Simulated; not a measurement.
Pu+, configuration [Rn] 5f5.5 6d0.5 7s1 (fractional occupations, a model configuration).

Method: Dirac Kohn-Sham, PBE, spin-unpolarised, spherical densities, finite nucleus; open shells are shared between the two j in proportion to 2j + 1; Fermi nuclear charge, rms radius 5.8948 fm; computed with a radial shooting solver on a logarithmic mesh with Libxc functionals.

Energy parts (hartree):
total: -29669.3909
kinetic: 36705.6021
electron-nucleus: -76890.8168
Hartree: 11013.6925
exchange-correlation: -497.8687

Orbitals (lengths in bohr, moments of r in powers of bohr):
orbital	occ.	eigenvalue (hartree)	<1/r>	<r^4>	<r>
1s1/2	2	-4478.900	127.3	1.750e-07	0.01323
2s1/2	2	-843.6162	32.34	0.00002348	0.05470
2p1/2	2	-815.0717	32.34	0.00001330	0.04413
2p3/2	4	-658.4906	23.36	0.00002605	0.05463
3s1/2	2	-214.6181	11.75	0.0008337	0.1425
3p1/2	2	-201.3982	11.66	0.0007027	0.1336
3p3/2	4	-165.1174	9.287	0.001146	0.1525
3d3/2	4	-143.9692	9.191	0.0007212	0.1313
3d5/2	6	-136.6943	8.722	0.0008285	0.1369
4s1/2	2	-55.54260	5.039	0.01673	0.3092
4p1/2	2	-49.50083	4.932	0.01691	0.3070
4p3/2	4	-39.93948	4.116	0.02630	0.3439
4d3/2	4	-30.26823	3.938	0.02725	0.3398
4d5/2	6	-28.52104	3.774	0.03075	0.3507
4f5/2	6	-15.79844	3.515	0.03158	0.3379
4f7/2	8	-15.33460	3.453	0.03347	0.3433
5s1/2	2	-12.61825	2.251	0.2943	0.6402
5p1/2	2	-10.22658	2.140	0.3496	0.6640
5p3/2	4	-7.90489	1.835	0.5491	0.7433
5d3/2	4	-4.38477	1.614	0.9127	0.8273
5d5/2	6	-4.03887	1.551	1.045	0.8553
5f5/2	2.35714	-0.37460	1.003	12.28	1.349
5f7/2	3.14286	-0.33550	0.9717	14.89	1.397
6s1/2	2	-2.06943	0.9442	7.210	1.415
6p1/2	2	-1.37503	0.8348	11.84	1.582
6p3/2	4	-1.00428	0.7042	21.63	1.831
6d3/2	0.2	-0.28378	0.4439	171.0	2.886
6d5/2	0.3	-0.26200	0.4187	213.0	3.050
7s1/2	1	-0.34039	0.3379	355.0	3.715

The highest occupied level is 6d5/2 at -7.129 eV. The density falls to 0.001 e/bohr^3 at r = 4.66 bohr. Summed over all electrons, <r^2> = 76.18 bohr^2, which gives a Langevin (diamagnetic) susceptibility term of -60.3 x 10^-6 cm^3/mol.

Cost: the run behind this took 0.22 s of wall time on one thread (processor not recorded).
